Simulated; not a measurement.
The gradient vanishes at this geometry of B7.

```xyz
7

B      0.0000     0.0000    -0.5277
B      1.5313     0.0000     0.1668
B      0.7738     1.4078     0.0485
B     -0.7738     1.4078     0.0485
B     -1.5313     0.0000     0.1668
B     -0.7738    -1.4078     0.0485
B      0.7738    -1.4078     0.0485
```
Charge 0, spin multiplicity 2.

Is this stationary point a minimum or a saddle point for PBE0-D3(BJ)/def2-TZVP, unrestricted? Give the evidence from the Hessian.

First-order saddle, 452i cm⁻¹. Modes (cm⁻¹): 452i, 352, 401, 475, 568, 654, 670, 797, 813, 942, 1046, 1058, 1103, 1266, 1275. The lowest imaginary mode moves mainly B4, B3, B7, B6, B5. Stepping along it and relaxing lowers the energy by 9.95 kJ/mol: the network is kept, and the end is three-dimensional, 12 bonds (6 B with 3 neighbours, 1 B with 6 neighbours) (that point against this one: sorted bond angles differing by up to 13°), and the point group is then C2v (minimum). The finite-difference Hessian keeps the D3 coordination weights fixed. At the final point <S²> = 0.78. The multiplicity was held at 2; other spin states were not compared, and one may lie lower.
